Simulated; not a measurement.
Consider the redistribution: `[AlH]1[SiH2][S]1` + `O=C=[N][SnH2][Cl]` → `Cl[SiH]1[AlH][S]1` + `O=C=[N][SnH3]`.

Isolated molecules relaxed with PBE0-D4/def2-TZVP; ΔE leaves out vibrations. CBS: MP2 limit from def2 TZ/QZ plus the TZ coupled-cluster correction, frozen cores. Functionals use def2-TZVPP. Elements past krypton have def2 core potentials. For Sn outer-core shells are correlated without core-valence functions, which leaves a few kJ/mol of doubt a bond. One conformer a species, not always the lowest.

```csv
level,ΔE (kJ/mol)
BLYP-D4,-5.3
ωB97M-V,-7.9
PBE,-7.3
revPBE,-5.4
r2SCAN,-6.0
CCSD/def2-TZVPP,-5.7
HF/def2-QZVPP,4.9
MP2/def2-QZVPP,-6.4
```

**Question.** What does CCSD(T)/CBS give? (Best estimate.)

**Answer.** Computed: -2.5 kJ/mol. The listed levels differ from it by -2.8, -5.4, -4.8, -2.9, -3.5, -3.2, 7.4, -3.9 kJ/mol.

Largest T1 diagnostic among the species: 0.016.

Leaving LDA and LC-ωPBE aside and taking each functional with its dispersion term where it has one, the values, not all of them listed here, spread over 4.6 kJ/mol, from ωB97M-V to BHLYP-D4. LDA lies −7.9 kJ/mol from PBE without D4. In def2-TZVPP, CCSD(T) changes the Hartree–Fock value by −10.7 kJ/mol (the triples alone add −1.0 kJ/mol) and MP2 changes it by −13.1 kJ/mol.

CCSD(T)/CBS has its own doubt, a few kJ/mol and more with outer-core shells, so smaller differences from it don't rank the levels.

Wall times of runs on species here (6 to 7 atoms): BLYP-D4/def2-TZVPP single point (4 runs), 0.65 to 1.8 s each; LC-wPBE/def2-TZVPP single point (3 runs), 1.3 to 2.5 s each; MP2/def2-QZVPP single point (4 runs), 4.5 to 13 s each; PBE0-D4/def2-TZVP vibrational analysis (4 runs), 39 to 76 s each. They ran on 2 to 4 threads of various Arm Neoverse and Intel Xeon processors (where recorded). Some hosts were shared, and the program was a development build.
